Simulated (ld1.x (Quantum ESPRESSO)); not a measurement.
Configuration tests for Fe (Z = 26) (RRKJ)

```json
{"Element": "Fe (Z = 26)", "Generator": "ld1.x (Quantum ESPRESSO) 7.5", "Type": "norm-conserving RRKJ (Kleinman–Bylander form)", "Functional": "PBEsol", "Relativity": "non-relativistic", "Frozen core": "[Ne]", "Valence charge": "16", "Reference configuration": "3s2 3p6 3d6 4s2 4p0", "Partial waves": "3s (bound): rc 1.20 bohr; 3p (bound): rc 0.70 bohr; 3d (bound): rc 1.10 bohr", "Local potential": "all-electron potential smoothed inside 0.75 bohr (lloc = -2)", "Core correction": "a·sin(br)/r model core, default radius (core density twice the valence density)"}
```

Occupied shells without a wave of their own: 4s. They enter only through the test configuration that unscreens the potential, and ld1.x also counts them in the model core charge.

Energies are relative to the spin-unpolarised reference configuration 3s2 3p6 3d6 4s2 4p0; without spin polarisation the order of configurations can differ from experiment.

ld1.x takes every shell without a wave as core, so the model core holds the 4s electrons as well and exchange and correlation see them twice. This cancels in the reference configuration, but the file is broken for other ones, and its errors say nothing about a proper core correction.

| valence configuration | charge | ΔE all-electron (eV) | error AE − PS (meV) |
| --- | --- | --- | --- |
| 3s2 3p6 3d6 4s1 4p0 | +1 | 8.614 | -482 |
| 3s2 3p6 3d6 4s0 4p0 | +2 | 24.514 | -1619 |
| 3s2 3p6 3d5 4s0 4p0 | +3 | 58.916 | -2411 |
| 3s2 3p6 3d6 4s0 4p2 | 0 | 8.218 | -643 |
| 3s2 3p6 3d5 4s2 4p0 | +1 | 14.556 | -19 |
| 3s2 3p6 3d6 4s0 4p1 | +1 | 13.527 | -809 |
| 3s2 3p6 3d7 4s0 4p0 | +1 | 6.128 | -868 |

Run time: the calculation behind this needed 1.3 s on one thread (processor not recorded).
